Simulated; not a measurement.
Reactions of `C=[C]([GaH2])[GaH][F]`.

Calculated with an electronic-structure code (gas phase, PBE0-D4/def2-TZVP geometries, no zero-point term in ΔE). CCSD(T)/CBS adds triple-zeta CCSD(T) − MP2 to the extrapolated MP2 energy (def2 sets, frozen cores). This one scheme is used for every species, atoms too. Functionals use def2-TZVPP. No spin–orbit coupling; open shells (•) take unrestricted orbitals. Spin–orbit coupling would lower the free atoms: a little for C, F; clearly for Ga. Elements past krypton have def2 core potentials. For Ga, I, Sb, Se outer-core shells are correlated without core-valence functions, so the limit isn't a true one: a few kJ/mol of doubt a bond, and 10 to 20 or more in all where bonds break to atoms. Scalar relativity is left out up to krypton. One conformer a species, not always the lowest.

```csv
reaction,PBE-D4 (eV),B2PLYP (eV)
`C=[C]([GaH2])[GaH][F]` + `BC` → `C[BH][GaH2]` + `C=[CH][GaH][F]`,0.08,0.18
`C=[C]([GaH2])[GaH][F]` + `C[SeH]` → `C[Se][GaH][F]` + `C=[CH][GaH2]`,-1.08,-1.08
`C=[C]([GaH2])[GaH][F]` → 2 C• + F• + 2 Ga• + 5 H•,34.48,33.63
`C=[C]([GaH2])[GaH][F]` + `CC(C)N` → `CC(C)[NH][GaH][F]` + `C=[CH][GaH2]`,-0.42,-0.46
`C=[C]([GaH2])[GaH][F]` + `[OH][SbH2]` → `[GaH2][O][SbH2]` + `C=[CH][GaH][F]`,-0.75,-0.87
`C=[C]([GaH2])[GaH][F]` + H₂ → `C=[CH][GaH2]` + `[F][GaH2]`,-0.11,-0.19
`C=[C]([GaH2])[GaH][F]` + H₂ → `C=[CH][GaH][F]` + `[GaH3]`,-0.12,-0.21
`C=[C]([GaH2])[GaH][F]` + CH₃NH₂ → `C[NH][GaH2]` + `C=[CH][GaH][F]`,-0.56,-0.61
`C=[C]([GaH2])[GaH][F]` + H–F → `[F][GaH][F]` + `C=[CH][GaH2]`,-0.82,-0.96
`C=[C]([GaH2])[GaH][F]` + HI → `[F][GaH][I]` + `C=[CH][GaH2]`,-1.28,-1.34
```

Q: Give the CCSD(T)/CBS values in the same order. (Estimate.)

A: The calculation gave: 0.20, -1.04, 34.21, -0.46, -0.77, -0.07, -0.08, -0.55, -0.76, -1.27 eV.

Largest T1 diagnostic: 0.016, for `[GaH2][O][SbH2]`.

Wall times of runs on species here (2 to 15 atoms): PBE-D4/def2-TZVPP single point (20 runs), 0.1 to 8.5 s each on 2 to 4 threads, plus one NVIDIA H100 GPU for one of the runs; PBE0-D4/def2-TZVP vibrational analysis (19 runs), 0.15 s to 2.2 min each on 2 to 4 threads, plus one NVIDIA H100 GPU for one of the runs. They ran on various AMD EPYC, Arm Neoverse and Intel Xeon processors (where recorded). Some hosts and some GPUs were shared, so the times are rough. The program was a development build.
